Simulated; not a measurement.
nido-2,3-C2B4H8 (F for H, site b on B) (C2H7B4F). Total charge 0; singlet. Geometry B3LYP-D4/def2-SVP.

Cartesian coordinates in Å:
```
B 0.6305 0.2591 1.2403
B -0.1583 -0.1143 -1.4018
B 1.0807 -0.6795 -0.2266
B -0.5845 -0.6423 0.2653
C -0.6104 1.0251 0.7865
C -1.0137 0.8342 -0.5643
F 1.9602 -1.6848 -0.3471
H -1.3288 1.4359 1.5020
H 1.0198 0.0461 2.3510
H -0.4134 -0.6323 -2.4492
H -1.3085 -1.5276 0.6066
H -2.0331 1.1025 -0.8570
H 1.6409 0.4126 0.4218
H 1.1186 0.1654 -1.3274
```

LC-ωPBE has ω = 0.4 bohr⁻¹. HSE06 is defined as in plane-wave codes, on full-range PBE exchange. Another isomer (singlet) lies 0.05 eV lower at PBE0-D4/def2-TZVP; other spin states weren't run for this one.

Estimate the orbital energies around the gap (eV) with PBE-D4/def2-SVP, PBE0-D4/def2-SVP, PBE0-D4/def2-TZVP, HSE06-D4/def2-TZVP, LC-ωPBE/def2-TZVP.


```csv
orbital,PBE-D4/def2-SVP,PBE0-D4/def2-SVP,PBE0-D4/def2-TZVP,HSE06-D4/def2-TZVP,LC-ωPBE/def2-TZVP
HOMO−9,-11.72,-13.53,-13.56,-13.14,-16.70
HOMO−8,-10.64,-12.63,-12.65,-12.24,-15.67
HOMO−7,-10.36,-12.41,-12.45,-12.03,-15.40
HOMO−6,-10.35,-12.06,-12.12,-11.70,-15.16
HOMO−5,-9.09,-10.57,-10.56,-10.16,-13.44
HOMO−4,-8.99,-10.52,-10.55,-10.14,-13.38
HOMO−3,-8.57,-10.05,-10.10,-9.70,-12.90
HOMO−2,-8.24,-9.66,-9.69,-9.29,-12.55
HOMO−1,-7.99,-9.28,-9.27,-8.87,-11.91
HOMO,-6.63,-7.75,-7.75,-7.36,-10.29
LUMO,-1.45,-0.53,-0.62,-1.00,1.58
LUMO+1,-0.77,0.16,0.03,-0.35,2.16
LUMO+2,0.15,1.04,0.47,0.11,2.44
LUMO+3,1.45,2.38,1.15,0.80,2.89
LUMO+4,1.62,2.57,1.56,1.22,3.35
LUMO+5,1.81,2.73,1.67,1.32,3.39
```

Cost: 5 timed runs behind this (inputs of 14 atoms) needed 1.4 to 4.2 s of wall time each (median 3.9 s), on 4 threads of Arm Neoverse V1. Among them: PBE-D4/def2-SVP single point, 1.4 s; PBE0-D4/def2-SVP single point, 1.7 s; LC-wPBE/def2-TZVP single point, 3.9 s; PBE0-D4/def2-TZVP single point, 4.2 s. This isn't a like-for-like benchmark. The hosts were shared, so the times are rough. The program was a development build.
